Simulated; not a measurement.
Values are calculated unless marked as measured or tabulated.
All-electron atom: Cf LXV in [Ar] 3d10 4s2 4p4 (the NIST ground configuration).

Code: a radial shooting solver on a logarithmic mesh with Libxc functionals. Model: Dirac Kohn-Sham, PBE, spin-unpolarised, spherical densities, point nucleus; open shells are shared between the two j in proportion to 2j + 1.

Energy parts (hartree):
part                       energy
total                 -29566.7819
kinetic                38664.3175
electron-nucleus      -72644.8850
Hartree                 4792.0809
exchange-correlation    -378.2953

Orbitals (lengths in bohr, moments of r in powers of bohr; r(max) is where P^2 peaks):
orbital     occ.  eigenvalue (hartree)  <1/r>    r(max)      <r>
1s1/2          2             -5125.238  139.0  0.007182  0.01237
2s1/2          2             -1098.466  35.69   0.04386  0.05099
2p1/2          2             -1066.273  35.49   0.03072  0.04092
2p3/2          4             -871.8920  24.57   0.04045  0.05197
3s1/2          2             -384.3890  13.08    0.1234   0.1314
3p1/2          2             -370.3679  12.94    0.1137   0.1229
3p3/2          4             -323.0821  10.05    0.1323   0.1414
3d3/2          4             -302.5262  9.919    0.1009   0.1212
3d5/2          6             -293.1651  9.378    0.1057   0.1266
4s1/2          2             -186.5309  6.254    0.2603   0.2618
4p1/2    1.33333             -180.3052  6.161    0.2543   0.2564
4p3/2    2.66667             -163.9204  5.143    0.2829   0.2828
4d3/2          0             -154.9611  5.026    0.2649   0.2685
4d5/2          0             -151.6573  4.832    0.2722   0.2755
5s1/2          0             -109.8264  3.631    0.4581   0.4404

The highest occupied level is 4p3/2 at -4460.5 eV. Summed over all electrons, <r^2> = 0.8695 bohr^2, which gives a Langevin (diamagnetic) susceptibility term of -0.689 x 10^-6 cm^3/mol.

Run time: the run behind this took 0.1 s on one thread (processor not recorded).
